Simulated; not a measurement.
Mulliken charges of CH₅BO₂Si (`O=CBO[SiH3]`) from r2SCAN/def2-TZVPP (PBE0-D4/def2-TZVP geometry).

| atom | x (Å) | y (Å) | z (Å) | charge (e) |
| --- | --- | --- | --- | --- |
| O1 | -1.637 | 0.429 | -0.249 | -0.285 |
| C2 | -1.100 | 1.169 | 0.547 | 0.151 |
| B3 | 0.452 | 0.918 | 0.913 | 0.223 |
| O4 | 1.047 | -0.104 | 0.301 | -0.354 |
| Si5 | 0.547 | -1.253 | -0.815 | 0.432 |
| H6 | -1.694 | 1.994 | 0.997 | 0.039 |
| H7 | 1.060 | 1.599 | 1.689 | -0.012 |
| H8 | 0.158 | -0.617 | -2.093 | -0.058 |
| H9 | -0.516 | -2.114 | -0.251 | -0.058 |
| H10 | 1.765 | -2.073 | -1.036 | -0.078 |

Problem. By hand: the dipole of these point charges (1 e Å = 4.8032 D).

Solution. Σ q r = (0.071, 0.133, 0.134) e Å, of length 0.202 e Å = 0.97 D.

Problem. How does the dipole of the full density compare? (An estimate is asked.)

Solution. The calculation gave: (0.030, 0.170, 0.149) e Å, 1.10 D; the point charges give 0.88 times that, at 14° from its direction.

Point charges leave out the atoms' own dipoles, such as those of lone pairs, and Mulliken's split depends on the basis, so the close match here is no proof of good charges.

Wall-clock times of runs on this molecule (10 atoms): PBE0-D4/def2-TZVPP single point, 2.2 s; PBE0-D4/def2-TZVP relaxation, 24 s; PBE0-D4/def2-TZVP vibrational analysis, 1.9 min. They ran on 4 threads (processor not recorded). The program was a development build.
